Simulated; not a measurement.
Reactions of `[CH3][Sn]([SH])([Cl])[Cl]`.

Isolated molecules relaxed with PBE0-D4/def2-TZVP; ΔE leaves out vibrations. CBS: MP2 limit from def2 TZ/QZ plus the TZ coupled-cluster correction, frozen cores. def2 core potentials past Kr. For Br, Ga, Sn outer-core shells are correlated without core-valence functions, which leaves a few kJ/mol of doubt a bond. Scalar relativity is left out up to krypton. One conformer a species, not always the lowest.

Problem. Order these by ΔE at CCSD(T)/CBS, lowest first. (Best estimate.)
A. `[CH3][Sn]([SH])([Cl])[Cl]` + `CO[SiH2]S[SiH2]F` → `C[O][Sn]([CH3])([SH])[Cl]` + `F[SiH2]S[SiH2]Cl`
B. `[CH3][Sn]([SH])([Cl])[Cl]` + `C[SiH2]C(=S)S` → `[SH][Sn]([SH])([Cl])[Cl]` + `C[SiH2]C(C)=S`
C. `[CH3][Sn]([SH])([Cl])[Cl]` + `[OH][GaH][CH2][SiH3]` → `[CH3][Sn]([OH])([Cl])[Cl]` + `[SiH3][CH2][GaH][SH]`
D. `[CH3][Sn]([SH])([Cl])[Cl]` + `N[SiH2]CBCl` → `[CH3][Sn]([Cl])([Cl])[Cl]` + `N[SiH2]CBS`
E. `[CH3][Sn]([SH])([Cl])[Cl]` + `[NH2][Al]([F])[SH]` → `C[S][Al]([NH2])[F]` + `[SH][SnH]([Cl])[Cl]`
F. `[CH3][Sn]([SH])([Cl])[Cl]` + `N[SiH](O)Br` → `CN[SiH](O)Br` + `[SH][SnH]([Cl])[Cl]`

Solution. B (-8.9 kcal/mol), D (-5.3 kcal/mol), C (-0.1 kcal/mol), A (+14.3 kcal/mol), E (+17.5 kcal/mol), F (+22.2 kcal/mol).

Largest T1 diagnostic: 0.016, for `C[SiH2]C(=S)S`.

Wall times of runs on species here: PBE0-D4/def2-TZVP vibrational analysis (8 runs), 50 s to 3.2 min each. They ran on 2 to 4 threads of various AMD EPYC, Arm Neoverse and Intel Xeon processors (where recorded), plus one NVIDIA H100 GPU for one of the runs. Some shared hosts and GPUs; development build.
